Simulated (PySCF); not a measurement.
The numbers are results of B3LYP-D3(BJ)/def2-TZVP // BP86-D3(BJ)/def2-SVP (PySCF), not measurements. Isolated molecules, 0 K electronic values unless said otherwise. One relaxed conformer stands for a flexible species; it need not be the lowest. B3LYP has the VWN-RPA correlation part, as in Gaussian. 

Reference species: [Zr(F)4(H2O)] (neutral, multiplicity 1).

```json
{
  "HOMO": "-10.77 eV",
  "HOMO–LUMO gap": "9.48 eV"
}
```

Changed species: [Zr(F)4(CH3CN)] (adduct with CH3CN; the reference has adduct with H2O).

Problem. Predict the effect on the HOMO and HOMO–LUMO gap.

Solution. the HOMO goes up by 0.34 eV, to -10.43 eV; the HOMO–LUMO gap decreases by 0.57 eV, to 8.91 eV.
